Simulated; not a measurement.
## Cost against result

Saddle point of C$_{3}$H$_{12}$GaSi, doublet (C₃H₁₂GaSi ([CH3][Ga]([CH3])([CH3])[SiH3]) → C₃H₈Ga ([CH2][Ga]([CH3])[CH3]) + SiH₄; bonds formed: H1–Si6; bonds broken: H1–C2, Ga3–Si6), PBE0-D4/def2-TZVP structure:

```json
{"atom": "H1", "x (Å)": "-1.5579", "y (Å)": "-0.1911", "z (Å)": "0.6333"}
{"atom": "C2", "x (Å)": "-0.6881", "y (Å)": "1.0979", "z (Å)": "0.7682"}
{"atom": "Ga3", "x (Å)": "0.9440", "y (Å)": "0.6158", "z (Å)": "-0.1840"}
{"atom": "C4", "x (Å)": "2.4139", "y (Å)": "-0.2322", "z (Å)": "0.8214"}
{"atom": "C5", "x (Å)": "1.0518", "y (Å)": "0.9113", "z (Å)": "-2.1304"}
{"atom": "Si6", "x (Å)": "-2.6182", "y (Å)": "-1.4210", "z (Å)": "0.6067"}
{"atom": "H7", "x (Å)": "-1.4203", "y (Å)": "1.7697", "z (Å)": "0.3208"}
{"atom": "H8", "x (Å)": "-0.7144", "y (Å)": "1.1326", "z (Å)": "1.8571"}
{"atom": "H9", "x (Å)": "3.0242", "y (Å)": "-0.8778", "z (Å)": "0.1869"}
{"atom": "H10", "x (Å)": "3.0722", "y (Å)": "0.5399", "z (Å)": "1.2324"}
{"atom": "H11", "x (Å)": "2.0380", "y (Å)": "-0.8179", "z (Å)": "1.6632"}
{"atom": "H12", "x (Å)": "0.1883", "y (Å)": "1.4534", "z (Å)": "-2.5187"}
{"atom": "H13", "x (Å)": "1.9563", "y (Å)": "1.4691", "z (Å)": "-2.3878"}
{"atom": "H14", "x (Å)": "1.1151", "y (Å)": "-0.0497", "z (Å)": "-2.6503"}
{"atom": "H15", "x (Å)": "-2.9300", "y (Å)": "-1.8479", "z (Å)": "1.9964"}
{"atom": "H16", "x (Å)": "-2.0085", "y (Å)": "-2.5580", "z (Å)": "-0.1361"}
{"atom": "H17", "x (Å)": "-3.8665", "y (Å)": "-0.9940", "z (Å)": "-0.0790"}
```

Barriers are electronic and count from the start structure reached by relaxing down the imaginary mode. Spin–orbit coupling is left out.

Basis: as named in each row; cores frozen in the correlated methods; orbitals are unrestricted. Filled d shells of the heavier atoms are correlated. The def2 sets are not built for correlating such inner shells, so the correlated values are less sure here. B3LYP uses VWN-RPA correlation. Extrapolation: Hartree–Fock as exp(−7.88 √X), correlation as X^−2.97.

Times are rough, for one single point on 4 threads of a shared host (AMD EPYC 7R13), with one NVIDIA H100 (or a share of it) where marked.

The estimate by CCSD(T) at an estimated basis limit (MP2 extrapolated from triple and quadruple zeta, plus CCSD(T) − MP2 in triple zeta) is 23.91 kcal/mol.

```tsv
method	basis	time (s)	barrier (kcal/mol)	method less estimate
SPW92	def2-SVP	1	21.93	-1.97
B3LYP-D4	6-31G	2	22.12	-1.79
PBE-D4	def2-SVP	2	21.54	-2.37
PBE-D4	def2-TZVPP	4 (H100)	21.75	-2.15
BLYP-D4	def2-TZVPP	4 (H100)	20.10	-3.81
PBE0-D4	def2-SVP	4	23.00	-0.91
CCSD(T)	def2-SVP	4 (H100)	24.19	0.29
SPW92	def2-TZVPP	4 (H100)	21.77	-2.14
PBE-D4	STO-3G	5	49.95	26.04
r2SCAN-D4	def2-TZVPP	6 (H100)	22.50	-1.41
B3LYP-D4	def2-TZVPP	6 (H100)	21.49	-2.42
CAM-B3LYP-D4	def2-TZVPP	6 (H100)	22.26	-1.64
r2SCAN0-D4	def2-TZVPP	7 (H100)	23.35	-0.55
BHLYP-D4	def2-TZVPP	7 (H100)	22.87	-1.03
wB97X-V	def2-TZVPP	7 (H100)	23.40	-0.51
B2PLYP	def2-TZVPP	7 (H100)	22.01	-1.90
HF	STO-3G	8	69.90	45.99
B97M-V	def2-TZVPP	8 (H100)	20.30	-3.60
PBE0-D4	def2-TZVPP	8 (H100)	23.12	-0.79
PBE-QIDH	def2-TZVPP	10 (H100)	24.61	0.70
wB97M-V	def2-TZVPP	10 (H100)	23.34	-0.57
wB97M-V	def2-SVP	12	23.31	-0.60
MP2	def2-QZVPP	12 (H100)	26.84	2.94
RPA on PBE	def2-TZVPP	12 (H100)	24.21	0.30
CCSD(T)	def2-TZVPP	42 (H100)	24.42	0.51
```

All methods are single points on the PBE0-D4 structures.

The T1 diagnostic stays at or below 0.014. ⟨S²⟩ of the unrestricted Hartree–Fock references: 0.75 to 0.78 (a pure state has 0.75).

Radical steps of this kind take place in plasma deposition and etching.

Labels in which every atom is bracketed show which atoms are joined, not bond orders.
